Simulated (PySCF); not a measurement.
Isomers of [C4H6CuN2]+ (charge +1 and singlet state). The calculation used PBE0-D3(BJ)/def2-SVP geometry optimisation, gas phase in PySCF. Energies are electronic, without zero-point or thermal terms, for one conformer each. No frequencies were run at this level. Point groups hold within 0.08 Å.

Question: Rank from lowest to highest electronic energy at this level (kcal/mol).
A. [Cu(CNMe)2]+ (`C[N+]#[C-]->[Cu+]<-[C-]#[N+]C`)
B. [Cu(NCMe)2]+ (`CC#[N]->[Cu+]<-[N]#CC`)

Answer: B (0.0), A (30.7).

```csv
SMILES,E (Eh),E rel (kcal/mol),dipole about centre of mass (D),point group,"A, B, C (MHz)"
CC#[N]->[Cu+]<-[N]#CC,-1904.90486,0.0,0.03,near D3d,"77839, 539.1, 539.1"
C[N+]#[C-]->[Cu+]<-[C-]#[N+]C,-1904.85587,30.7,0.06,near D3d,"77414, 523.3, 523.3"
```

How do the relative energies change in single points at B3LYP/pcSseg-1 (pcSseg-2 on Cu) (no added dispersion term) on the same geometries?

```tsv
SMILES	PBE0-D3(BJ)/def2-SVP (kcal/mol)	B3LYP/pcSseg-1 (pcSseg-2 on Cu) (kcal/mol)	shift
CC#[N]->[Cu+]<-[N]#CC	0.0	0.0	0.0
C[N+]#[C-]->[Cu+]<-[C-]#[N+]C	30.7	31.9	+1.2
```

Each column counts from its own lowest isomer. The order is unchanged; the largest shift is 1.2 kcal/mol.

Wall times with 13 atoms in the input: B3LYP/pcSseg-1 Cu:pcSseg-2 NMR shielding (2 runs), 23 to 27 s each; PBE0-D3(BJ)/def2-SVP geometry optimisation (2 runs), 68 to 69 s each. They ran on one thread of Arm Neoverse V1 or Intel Xeon 6975P-C. This isn't a like-for-like benchmark. The hosts were shared with other jobs.
